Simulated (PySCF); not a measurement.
C2H5AlO2, SMILES C=[CH][Al]([OH])[OH].

Geometry optimised at B3LYP-D3(BJ)/def2-SVP. The structure was generated by enumeration; whether it is a known compound was not checked. One conformer was computed; it need not be the lowest.

Two levels are set side by side: PBE/def2-TZVP (PySCF) and r2SCAN/def2-TZVP (PySCF). Same geometry, gas phase. Differences are taken from unrounded values.

```
quantity                       PBE
---------------------------  -----
orbital gap (eV)              5.10
highest occupied level (eV)  -6.73
lowest empty level (eV)      -1.62
dipole moment (D)             1.68
mean polarisability (bohr³)   55.8
```

### Question
These are the PBE values. What does r2SCAN give? (Estimate from the structure and the level; the computed values follow.)

### Answer

```json
[
 {"quantity": "orbital gap (eV)", "r2SCAN": "5.53", "PBE minus r2SCAN": "-0.42"},
 {"quantity": "highest occupied level (eV)", "r2SCAN": "-6.93", "PBE minus r2SCAN": "0.20"},
 {"quantity": "lowest empty level (eV)", "r2SCAN": "-1.40", "PBE minus r2SCAN": "-0.22"},
 {"quantity": "dipole moment (D)", "r2SCAN": "1.74", "PBE minus r2SCAN": "-0.07"},
 {"quantity": "mean polarisability (bohr³)", "r2SCAN": "53.9", "PBE minus r2SCAN": "1.9"}
]
```

Rough cost on one machine, each run with all the roots and properties that it gave: r2SCAN against PBE about 4 times.
